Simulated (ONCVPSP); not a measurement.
**Before and after: ONCV potential for Ra (Z = 88)**

ONCVPSP 4.0.1 input, shortened (lines: element, Z, core and valence counts, functional; n l f; lmax; l rc ep ncon nbas qcut; lloc lpopt rc5 dvloc0; l nproj debl; icmod fcfact rcfact), PBEsol, scalar-relativistic:

```
  Ra 88.00   13    3  -116133      upf
    1    0    2.00
    2    0    2.00
    2    1    6.00
    3    0    2.00
    3    1    6.00
    3    2   10.00
    4    0    2.00
    4    1    6.00
    4    2   10.00
    4    3   14.00
    5    0    2.00
    5    1    6.00
    5    2   10.00
    6    0    2.00
    6    1    6.00
    7    0    2.00
    2
    0    2.35    0.00    3    6    5.20
    1    2.70    0.00    4    8    6.30
    2    2.95    0.15    3    6    3.20
    4    5    2.05    0.00
    0    2    0.70
    1    1    3.40
    2    1    1.10
    0    0.00    0.00
```

In the d channel the program set the typed energies aside and used 0.050 Ha.

All-electron outer shells of the reference configuration (PBEsol, scalar-relativistic, ld1.x):

| shell | level (eV) | outermost node (bohr) | outermost maximum (bohr) |
| --- | --- | --- | --- |
| 6s | -35.03 | 0.86 | 1.51 |
| 6p | -16.60 | 0.98 | 1.84 |
| 7s | -3.31 | 2.00 | 4.10 |

Change: all radii scaled by about 1.08 (s 2.54, p 2.92, d 3.20 bohr); local potential polynomial inside 2.22 bohr (lpopt 5, dvloc0 0 Ha).

Cutoffs: the cutoffs (Ha) at which the residual kinetic energy of the hardest occupied pseudo-wave falls to 1 and 0.1 mHa per electron; they do not see the model core or the augmentation charge, which bear on the density cutoff. Errors are all-electron minus pseudo energies relative to the spin-unpolarised reference configuration.

Q: Predict the effect on cutoff, ghosts and configuration errors.

A: The potential gets neither clearly harder nor softer (10 Ha and 12 Ha → 9.7 Ha and 12 Ha); the errors of the 4 common tests hardly move; neither file shows a bound ghost.

| quantity | base | changed |
| --- | --- | --- |
| cutoff, loose | 10 Ha | 9.7 Ha |
| cutoff, tight | 12 Ha | 12 Ha |
| loose cutoff by channel | s 9.3 Ha, p 10 Ha | s 8.9 Ha, p 9.7 Ha |
| bound ghosts | none | none |
| GHOST(+) flags under 300 eV | s at 81.6 eV | s at 94.9 eV |
| error for 6s2 6p6 7s1, meV [ΔE 5.47 eV] | -0.8 | -0.9 |
| error for 6s2 6p6 7s0, meV [ΔE 15.55 eV] | -1.5 | -1.7 |
| error for 6s2 6p6 7s1.5, meV [ΔE 2.18 eV] | -0.3 | -0.3 |
| error for 6s2 6p6 7s0 7p1, meV [ΔE 8.54 eV] | +41 | +38 |

Timing: of two timed runs behind this, the shorter took 4.8 s of wall time and the longer 4.9 s, on one thread (processor not recorded).
